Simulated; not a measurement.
Cost against result

Saddle point of CH₇BClN, closed shell (BH₂Cl ([BH2][Cl]) + CH₅N ([CH3][NH2]) → CH₆BN ([BH2][NH][CH3]) + HCl; bonds formed: Cl2–H5; dative contacts that become bonds: B1–N6; bonds broken: B1–Cl2, H5–N6), PBE0-D4/def2-TZVP structure:

```tsv
atom	x (Å)	y (Å)	z (Å)
B1	-1.1374	-0.6459	0.1135
Cl2	0.6595	-2.4082	0.5675
H3	-1.3255	-0.8804	-1.0368
H4	-1.8973	-0.9331	0.9815
H5	0.5962	-0.8800	0.6514
N6	-0.0258	0.2677	0.4552
C7	0.6699	1.0428	-0.5676
H8	-0.0993	0.7437	1.3447
H9	0.0720	1.8924	-0.9037
H10	1.6237	1.4074	-0.1848
H11	0.8639	0.3935	-1.4208
```

Barriers are electronic and count from the start structure reached by relaxing down the imaginary mode.

Computed with an electronic-structure code (basis: as named in each row); correlated methods freeze the cores. B3LYP uses VWN-RPA correlation. Extrapolation: Hartree–Fock as exp(−7.88 √X), correlation as X^−2.97.

Times are rough, for one single point on 4 threads of a shared host (Arm Neoverse V1).

The estimate by CCSD(T) at an estimated basis limit (MP2 extrapolated from triple and quadruple zeta, plus CCSD(T) − MP2 in triple zeta) is 142.1 kJ/mol.

| method | basis | time (s) | barrier (kJ/mol) | method less estimate |
| --- | --- | --- | --- | --- |
| HF | STO-3G | under 1 | 217.1 | 74.9 |
| PBE-D4 | STO-3G | under 1 | 144.8 | 2.7 |
| SPW92 | def2-SVP | under 1 | 121.3 | -20.9 |
| B3LYP-D4 | 6-31G | under 1 | 126.4 | -15.8 |
| PBE-D4 | def2-SVP | under 1 | 120.9 | -21.3 |
| PBE0-D4 | def2-SVP | under 1 | 135.4 | -6.8 |
| SPW92 | def2-TZVPP | 1 | 121.3 | -20.8 |
| PBE-D4 | def2-TZVPP | 2 | 121.3 | -20.8 |
| BLYP-D4 | def2-TZVPP | 2 | 114.7 | -27.4 |
| B3LYP-D4 | def2-TZVPP | 2 | 126.3 | -15.8 |
| BHLYP-D4 | def2-TZVPP | 2 | 140.3 | -1.8 |
| PBE0-D4 | def2-TZVPP | 2 | 134.8 | -7.3 |
| CAM-B3LYP-D4 | def2-TZVPP | 3 | 134.1 | -8.0 |
| CCSD(T) | def2-SVP | 3 | 152.0 | 9.9 |
| wB97M-V | def2-SVP | 3 | 140.0 | -2.1 |
| r2SCAN-D4 | def2-TZVPP | 3 | 126.8 | -15.4 |
| r2SCAN0-D4 | def2-TZVPP | 4 | 136.9 | -5.2 |
| B2PLYP | def2-TZVPP | 4 | 132.9 | -9.2 |
| RPA on PBE | def2-TZVPP | 4 | 141.7 | -0.4 |
| PBE-QIDH | def2-TZVPP | 4 | 144.4 | 2.3 |
| wB97X-V | def2-TZVPP | 6 | 141.9 | -0.2 |
| wB97M-V | def2-TZVPP | 7 | 139.7 | -2.4 |
| B97M-V | def2-TZVPP | 8 | 140.1 | -2.0 |
| MP2 | def2-QZVPP | 23 | 141.2 | -1.0 |
| CCSD(T) | def2-TZVPP | 92 | 144.0 | 1.8 |

All methods are single points on the PBE0-D4 structures.

The T1 diagnostic stays at or below 0.012.

The step is the kind of exchange with an N–H group that builds nitride films in atomic layer and chemical vapour deposition.

Labels in which every atom is bracketed show which atoms are joined, not bond orders.
